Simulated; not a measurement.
Ligand exchange: BH2Br + C2H4O2 → BH2(OH) + C2H3BrO

Species: BH2Br `BBr`, singlet; C2H4O2 (acetic acid) `CC(=O)O`, singlet; BH2(OH), singlet; C2H3BrO (acetyl bromide) `CC(=O)Br`, singlet. The partners trade Br for OH: B–Br and C–OH bonds give way to B–OH and C–Br.

Shapes, held fixed at every level: PBE0-D4/def2-TZVP. Flexible molecules stand in one conformer, not always the lowest. Programs: an electronic-structure code. The zero-point and thermal change to 298 K, harmonic and unscaled (PBE0-D4/def2-TZVP), is -0.2 kJ/mol.

Q: Estimate ΔH(298 K) of this reaction.

A: The highest level, CCSD(T)/def2-TZVPP, gives ΔH(298 K) = -16.9 kJ/mol; the levels span -26.6 to -11.0. The column of differences is taken from that level and isn't an error. No measured value is set beside it here. Relativity is left out for Br unless named. Correlated rows may include outer-core shells of Br, which these sets cover unevenly. Core time is wall time times threads, on shared x86 and Arm servers, and rough.

```csv
level,kind,ΔH(298 K) (kJ/mol),less CCSD(T)/def2-TZVPP,core time (sum over the molecules)
PBE-D4/def2-TZVPP,GGA,-26.6,-9.7,12 s
r2SCAN-D4/def2-TZVPP,meta-GGA,-22.3,-5.4,21 s
PBE0-D4/def2-TZVPP,global hybrid,-15.2,+1.7,12 s
wB97X-V/def2-TZVPP,range-separated hybrid,-11.0,+5.9,33 s
MP2/def2-TZVPP,perturbation theory,-21.5,-4.6,–
CCSD/def2-TZVPP,coupled cluster or CI,-12.3,+4.6,–
CCSD(T)/def2-TZVPP,coupled cluster or CI,-16.9,0.0,2.8 min
```

Cost: 24 timed runs behind this (inputs of 4 to 8 atoms) took 0.65 to 48 s of wall time each (median 2.4 s), on 2 to 4 threads of Intel Xeon Platinum 8375C (where recorded). Among them: PBE-D4/def2-TZVPP single point (4 runs), 0.75 to 1.4 s each; PBE0-D4/def2-TZVP vibrational analysis (4 runs), 13 to 48 s each. Each time covers all that its run computed. Some hosts were shared with other jobs. The program was a development build.
